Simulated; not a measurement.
Gas-phase electronic energies from the program, PBE0-D4/def2-TZVP geometries. CBS: MP2 limit from def2 TZ/QZ plus the TZ coupled-cluster correction, frozen cores. This one scheme is used for every species. Functionals use def2-TZVPP. HSE06 is defined as in plane-wave codes. Each species was taken in one conformer, which may not be the lowest. Close contacts that the SMILES don't draw, and that count in the energies: Cl···Al 2.53 Å in `[AlH2][SiH2][SiH2]Cl`.

Reaction (hydrogenolysis of the Si–Si bond): `[AlH2][SiH2][SiH2]Cl` + H₂ → `[AlH2][SiH3]` + `[SiH3]Cl`

```
             level  ΔE (kcal/mol)
      CAM-B3LYP-D4            0.6
            revPBE            3.4
             HSE06            4.0
             BHLYP           -3.5
     CCSD/def2-SVP           -0.3
  CCSD(T)/def2-SVP            1.2
    MP2/def2-TZVPP            3.5
SCS-MP2/def2-TZVPP            0.3
```

Q: What does CCSD(T)/CBS give? (Best estimate.)

A: Computed: +3.6 kcal/mol. The listed levels differ from it by -3.0, -0.2, 0.4, -7.1, -3.9, -2.4, -0.1, -3.3 kcal/mol.

Largest T1 diagnostic among the species: 0.012.

From PBE to PBE0 (25 % exact exchange), in def2-TZVPP and without D4, ΔE moves by −1.6 kcal/mol. In def2-TZVPP, CCSD(T) changes the Hartree–Fock value by +12.6 kcal/mol (the triples alone add +2.4 kcal/mol) and MP2 changes it by +13.6 kcal/mol.

CCSD(T)/CBS has its own doubt, a few kJ/mol and more with outer-core shells, so smaller differences from it don't rank the levels.

Wall times of runs on species here (2 to 10 atoms): CCSD(T)/def2-SVP single point (4 runs), 0.1 to 3.3 s each; CAM-B3LYP-D4/def2-TZVPP single point (4 runs), 0.1 to 6.5 s each; PBE0-D4/def2-TZVP relaxation (4 runs), 0.15 to 33 s each; PBE0-D4/def2-TZVP vibrational analysis (4 runs), 0.15 s to 3.6 min each. They ran on 2 threads of Arm Neoverse V2 (where recorded). Some hosts were shared, so the times are rough. The program was a development build.
